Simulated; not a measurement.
One start relaxed at several levels (unnamed code in def2-TZVP; correlated levels with the program's default frozen cores; the program runs unrestricted): BCl, multiplicity 3.

```xyz
2

B     -0.4901    -0.4170    -0.4556
Cl     0.4901     0.4170     0.4556
```
Charge 0, spin multiplicity 3.

CCSD(T) started from a stationary point reached with PBE0/def2-TZVP. Bonds are judged by distance (1.2 times the sum of covalent radii, 1.32 for bridging hydrogen, 1.5 where pieces are held stiffly; atoms across a flat four-ring of two O, N, S or halogen bridges, and doubly bridged s-block atoms, are not joined).

The multiplicity alone is fixed; the levels may sit in different spatial states.

| level | first stationary point | lowering from it (kcal/mol) | final structure | point group | B–Cl bonds (Å) | lowest mode (cm⁻¹) | rough cost (core-s, shared machine) |
|---|---|---|---|---|---|---|---|
| PBE | minimum | 0.0 | same bonds | C∞v | 1.705 | 902 | 20 |
| r2SCAN | minimum | 0.0 | same bonds | C∞v | 1.702 | 913 | 30 |
| B3LYP (VWN5) | minimum | 0.0 | same bonds | C∞v | 1.706 | 893 | 20 |
| PBE0 | minimum | 0.0 | same bonds | C∞v | 1.697 | 926 | 20 |
| CCSD(T) | minimum | 0.0 | same bonds | C∞v | … | … | 200 (from a pre-relaxed start) |

Estimate the withheld CCSD(T) entries.


- CCSD(T), B–Cl bonds (Å): 1.709
- CCSD(T), lowest mode (cm⁻¹): 911

PBE: At this level the state lies 50.6 kcal/mol above the end found at multiplicity 1.
PBE, r2SCAN, PBE0: At the end point <S²> = 2.01.
r2SCAN: At this level the state lies 44.2 kcal/mol above the end found at multiplicity 1.
B3LYP (VWN5): At this level the state lies 53.7 kcal/mol above the end found at multiplicity 1.
B3LYP (VWN5): At the end point <S²> = 2.00.
PBE0: At this level the state lies 48.7 kcal/mol above the end found at multiplicity 1.
CCSD(T): At this level the state lies 57.9 kcal/mol above the end found at multiplicity 1, a state with doubts of its own.
CCSD(T): At the end point <S²> of the reference = 2.01.
